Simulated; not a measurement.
The same molecule with X = O, S, Te. PBE0-D4/def2-TZVP geometries, multiplicity 1. Each molecule was computed in one conformer, which needn't be the lowest.

Elements past krypton have def2 core potentials.

```
X  molecule  mean X–C bond length / Å  mean X–H bond length / Å  LUMO energy (PBE0/def2-TZVPP) / eV  zero-point energy (PBE0-D4/def2-TZVP) / kJ/mol  HOMO energy (PBE0/def2-TZVPP) / eV
O  `CC(O)F`                     1.377                     0.962                                1.04                                           191.5                               -8.89
S  `CC(F)S`                     1.800                     1.344                                0.35                                           177.2                               -7.39
```

Q: Give the row for X = Te, `CC(F)[TeH]`. (Estimate.)

A: Computed: 
```tsv
X	molecule	mean X–C bond length / Å	mean X–H bond length / Å	LUMO energy (PBE0/def2-TZVPP) / eV	zero-point energy (PBE0-D4/def2-TZVP) / kJ/mol	HOMO energy (PBE0/def2-TZVPP) / eV
Te	`CC(F)[TeH]`	2.183	1.659	-0.94	168.1	-6.30
```

From O to Te the mean X–C bond length rises at each step, by 0.806 Å in all; the mean X–H bond length rises at each step, by 0.697 Å in all; the LUMO energy (PBE0/def2-TZVPP) falls at each step, by 1.98 eV in all; the zero-point energy (PBE0-D4/def2-TZVP) falls at each step, by 23.4 kJ/mol in all; the HOMO energy (PBE0/def2-TZVPP) rises at each step, by 2.59 eV in all. Bonds lengthen as the atom grows down the group.

Spin–orbit coupling is left out; it splits and shifts lone-pair levels of the heavy atoms by tenths of an eV.

Positive LUMOs are unbound, so they and the gaps depend on the basis.

Wall times of runs on species here (9 atoms): PBE0-D4/def2-TZVPP single point (3 runs), 2.5 to 10 s each; PBE0-D4/def2-TZVP relaxation (3 runs), 33 to 64 s each; PBE0-D4/def2-TZVP vibrational analysis (3 runs), 2.1 to 4.3 min each. They ran on 2 to 4 threads of Intel Xeon at 2.5 GHz or virtual AMD Turin. The hosts were shared, so the times are rough. The program was a development build.
